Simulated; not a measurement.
Species: neutral arsenic. Configuration: [Ar] 3d10 4s2 4p3. Method: Dirac Kohn-Sham, BLYP, spin-unpolarised, spherical densities, finite nucleus; open shells are shared between the two j in proportion to 2j + 1; Fermi nuclear charge, rms radius 4.0968 fm; computed with a radial shooting solver on a logarithmic mesh with Libxc functionals.

Unscreened Slater integrals over Kohn-Sham orbitals (hartree). Large and small components are both included.

integral            value
F0(4p3/2,4p3/2)   0.35188
F2(4p3/2,4p3/2)   0.17779
F0(4p3/2,4p1/2)   0.35577
G2(4p3/2,4p1/2)   0.17971
F0(4p3/2,4s1/2)   0.39778
G1(4p3/2,4s1/2)   0.24871
F0(4p3/2,3d5/2)   0.46953
F2(4p3/2,3d5/2)  0.084670
G1(4p3/2,3d5/2)  0.029343
G3(4p3/2,3d5/2)  0.025715
F0(4p1/2,4p1/2)   0.35980
F0(4p1/2,4s1/2)   0.40348
G1(4p1/2,4s1/2)   0.25602
F0(4p1/2,3d5/2)   0.47920
G3(4p1/2,3d5/2)  0.027234
F0(4s1/2,4s1/2)   0.46750
F0(4s1/2,3d5/2)   0.60048
G2(4s1/2,3d5/2)  0.054291
F0(3d5/2,3d5/2)    1.3571
F2(3d5/2,3d5/2)   0.63749
F4(3d5/2,3d5/2)   0.39854

Cost: the run behind this took 0.12 s of wall time on one thread of Arm Neoverse V2. The host was shared, so the time is rough.
